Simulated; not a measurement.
The structure below was handed to an optimiser as a first guess. IrS, multiplicity 4.

```xyz
2

Ir    -0.0071    -0.0254    -1.0906
S      0.0071     0.0254     1.0906
```
Charge 0, spin multiplicity 4.

Level of theory: r2SCAN/def2-TZVP with def2 ECPs, unrestricted.

After 4 energy evaluations the energy has fallen by 4.50 kcal/mol and the intended bonds are there. The end point (C∞v): minimum.

Final geometry:
```xyz
2

Ir    -0.0067    -0.0239    -1.0276
S      0.0067     0.0239     1.0276
```

No other multiplicity that converged ends lower. At the end point <S²> = 3.77. Spin–orbit coupling is left out, which matters for heavy atoms. Bonds are judged by distance (1.2 times the sum of covalent radii, 1.32 for bridging hydrogen, 1.5 where pieces are held stiffly; atoms across a flat four-ring of two O, N, S or halogen bridges, and doubly bridged s-block atoms, are not joined).

The first relaxation and Hessian took very roughly 2.4 core-minutes.
